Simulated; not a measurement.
`B[NH][Al]([CH3])[CH3]` + `N#CO` → `BOC#N` + `[CH3][Al]([CH3])[NH2]`  (ligand exchange at a B–N bond)

Gas-phase electronic energies from the program, PBE0-D4/def2-TZVP geometries. CCSD(T)/CBS is the MP2 limit (def2-TZVPP, def2-QZVPP) plus CCSD(T) − MP2 in def2-TZVPP, frozen cores. This one scheme is used for every species. DFT in def2-TZVPP. Each species was taken in one conformer, which may not be the lowest.

```csv
level,ΔE (kJ/mol),difference from CCSD(T)/CBS
PBE-D4,14.0,8.3
PBE0-D4,13.7,8.0
ωB97X-V,7.9,2.2
r2SCAN,9.6,3.9
MP2/def2-TZVPP,8.2,2.5
SCS-MP2/def2-TZVPP,5.0,-0.7
HF/def2-QZVPP,-5.2,-10.9
MP2/def2-QZVPP,6.5,0.8
SCS-MP2/def2-QZVPP,3.4,-2.3
CCSD/CBS(def2),4.0,-1.7
CCSD(T)/CBS,5.7,0
```

Largest T1 diagnostic among the species: 0.016.

The D4 term adds +3.1 kJ/mol with B3LYP and +1.8 kJ/mol with PBE0; it sums over pairs of atoms, weighted by their polarisabilities, and B3LYP, whose exchange is more repulsive, gets the larger term. In def2-TZVPP, CCSD(T) changes the Hartree–Fock value by +11.7 kJ/mol (the triples alone add +1.8 kJ/mol) and MP2 changes it by +12.1 kJ/mol.

B3LYP here is the variant with VWN-RPA as its local correlation; programs differ in this.

CCSD(T)/CBS has its own doubt, a few kJ/mol and more with outer-core shells, so smaller differences from it don't rank the levels.

Wall-clock times of runs on species here (4 to 14 atoms): PBE-D4/def2-TZVPP single point (4 runs), 1.5 to 3 s each; wB97X-V/def2-TZVPP single point (4 runs), 4.8 to 9 s each; PBE0-D4/def2-TZVP relaxation (4 runs), 15 to 86 s each; CCSD(T)/def2-TZVPP single point (4 runs), 6.6 s to 4 min each. They ran on 2 to 4 threads of various AMD EPYC and Arm Neoverse processors. The hosts were shared, and the program was a development build.
